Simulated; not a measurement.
`CC[NH][SnH3]` + `OC(F)(F)F` → `FC(F)(F)[O][SnH3]` + `CCN` at 500 K and 1 bar (ligand exchange at the Sn–N bond).

Isolated molecules relaxed with PBE0-D4/def2-TZVP; ΔE leaves out vibrations. CCSD(T)/CBS adds triple-zeta CCSD(T) − MP2 to the extrapolated MP2 energy (def2 sets, frozen cores). def2 core potentials past Kr. For Sn outer-core shells are correlated without core-valence functions, which leaves a few kJ/mol of doubt a bond. Each species was taken in one conformer, which may not be the lowest.

```csv
species,CCSD(T)/CBS energy (Eh),H − E (kJ/mol),S (J/(mol·K))
`CC[NH][SnH3]`,-350.22359,317.7,426.1
`OC(F)(F)F`,-413.21409,107.2,331.6
`FC(F)(F)[O][SnH3]`,-628.44046,151.2,444.0
`CCN`,-135.01652,275.2,315.2
```

H − E and S are ideal-gas, rigid-rotor, harmonic terms from PBE0-D4/def2-TZVP, for one conformer and one mirror image of each species. 1 Eh = 2625.50 kJ/mol, R = 8.31446 J/(mol·K).

By hand: ΔE, ΔH, ΔS and ΔG.

ΔE = (-628.44046) + (-135.01652) − (-350.22359) − (-413.21409) = -0.01930 Eh = -50.7 kJ/mol. Δ(H − E) = 151.2 + 275.2 − 317.7 − 107.2 = 1.5, so ΔH = -49.2 kJ/mol. ΔS = 444.0 + 315.2 − 426.1 − 331.6 = 1.5 J/(mol·K). ΔG = -49.2 − 500 × (1.5)/1000 = -50.0 kJ/mol.

By hand: the equilibrium constant, and the temperature at which ΔG would vanish if ΔH and ΔS stayed fixed.

log₁₀ K = −ΔG/(RT ln 10) = 5.2. ΔH and −TΔS have one sign here, so there is no such temperature.

The number of gas molecules stays the same, so ΔS is small and ΔH decides. A doubt of 5 kJ/mol in ΔE shifts log₁₀ K by 0.5 here. Other conformers and mirror images would add mixing entropy, several J/(mol·K) or more a flexible species. Modes under 60 cm⁻¹, often nearly free rotors, make the harmonic entropy too high. These are equilibria of isolated gas molecules and say nothing of rates. Largest T1 diagnostic: 0.013 (customary marks: 0.02 for closed shells, 0.045 for open ones).

ΔS is within the doubt of such terms, so its sign, and with it that verdict, could turn.

Wall-clock times of runs on species here (6 to 13 atoms): PBE0-D4/def2-TZVP relaxation (4 runs), 7.5 to 47 s each; PBE0-D4/def2-TZVP vibrational analysis (4 runs), 47 s to 3.5 min each. They ran on 2 to 4 threads of Arm Neoverse V1 or Arm Neoverse V2 (where recorded). Some hosts were shared, so the times are rough. The program was a development build.
